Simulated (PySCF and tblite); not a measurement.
Values are calculated unless marked as measured or tabulated.
System: CH8OP2Si2, numbered as in [CH3:1][O:2][SiH:3]1[PH:4][SiH2:5][PH:6]1.

For the pyramidal inversion at P6: electronic barrier 15.43 kcal/mol, zero-point change -0.84 kcal/mol, thermal and entropy terms at 350 K a further 0.08 kcal/mol (symmetry numbers apart). The minimum is C1, the saddle C1. Geometries: GFN2-xTB; energies: BHandHLYP/pcSseg-1 + D3(BJ); zero-point and thermal terms from GFN2-xTB harmonic modes (soft modes blended into free rotors). Rates follow Eyring's equation with the number of equivalent paths and no tunnelling. Programs: tblite and PySCF.

(1) How many equivalent paths lead out of the minimum?

(2) Work out the rate at 350 K.

## Answers

(1) 1: the symmetry number of the minimum is 1, that of the saddle displaced along its mode 1.

(2) ΔG‡ = 14.67 kcal/mol; k_B T/h = 7.3×10¹² s⁻¹; exp(−ΔG‡/RT) = 6.9×10⁻¹⁰; times 1 gives k = 5070 s⁻¹. Wigner's tunnelling factor for the 518i cm⁻¹ mode would be 1.19.

The calculation behind this (14 atoms in its input) took 72 s on one thread of Intel Xeon 6975P-C, with a peak memory of 0.79 GiB. The host was shared with other jobs, which can slow a run.
